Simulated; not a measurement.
Li+, 2 electrons, occupied as [He] (the NIST ground configuration).

Calculated with a radial shooting solver on a logarithmic mesh with Libxc functionals: non-relativistic Kohn-Sham, PW91, spin-polarised, spherical densities, point nucleus.

Energy parts (eV):
total: -197.763
kinetic: 196.605
electron-nucleus: -438.115
Hartree: 89.274
exchange-correlation: -45.527

Orbitals (lengths in bohr, moments of r in powers of bohr):
orbital,occ.,eigenvalue (eV),<r^2>
1s,2,-60.5969,0.4596

The highest occupied level is 1s at -60.597 eV. The electron density at the nucleus is 13.91 e/bohr^3. Virial ratio -V/T = 2.00589.

Time and hardware: the calculation behind this needed 0.05 s (wall time) on one thread (processor not recorded).
